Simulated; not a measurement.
Species: the calcium ion Ca3+. Configuration: [He] 2s2 2p5.75 3s2 3p5 4s0.25 (fractional occupations, a model configuration).

All-electron calculation, scalar-relativistic Kohn-Sham, PBE, spin-polarised, spherical densities, finite nucleus; open shells are filled with parallel spins first; Fermi nuclear charge, rms radius 3.4776 fm. Program: a radial shooting solver on a logarithmic mesh with Libxc functionals.

Energy parts (eV):
| part | energy |
|---|---|
| total | -18355.931 |
| kinetic | 18483.395 |
| electron-nucleus | -42932.517 |
| Hartree | 7035.503 |
| exchange-correlation | -942.312 |

Orbitals (lengths in bohr, moments of r in powers of bohr; r(90%) holds 90 % of the orbital's charge):
orbital  occ.  eigenvalue (eV)      <r^4>  r(90%)     <r^2>
1s up       1        -4001.625  0.0001625   0.137  0.007942
1s down     1        -4000.651  0.0001623   0.137  0.007938
2s up       1        -460.4318    0.04273   0.564    0.1554
2s down     1        -459.0279    0.04277   0.564    0.1555
2p up       3        -381.8816    0.03541   0.536    0.1306
2p down  2.75        -380.1850    0.03551   0.536    0.1309
3s up       1         -83.1544      3.107    1.64     1.404
3s down     1         -81.5161      3.157    1.65     1.413
3p up       3         -63.2604      4.378    1.79     1.620
3p down     2         -61.6789      4.487    1.80     1.638
3d up       0         -33.8344      10.82    2.25     2.326
3d down     0         -32.4838      11.25    2.28     2.375
4s up    0.25         -25.3031      114.5    4.05     8.894
4s down     0         -24.3044      110.4    4.00     8.736
4p up       0         -20.4633      185.5    4.57     11.28

The highest occupied level is 4s up at -25.303 eV. The configuration is held as typed, so some empty levels lie below it. Spin moment in Bohr magnetons: 1.5. The electron density at the nucleus is 6203 e/bohr^3 (large components only). The spin density at the nucleus is 1.352 e/bohr^3 (1s -0.867, 2s 0.550, 3s 0.190, 4s 1.480).

The run behind this took 0.12 s of wall time on one thread (processor not recorded).
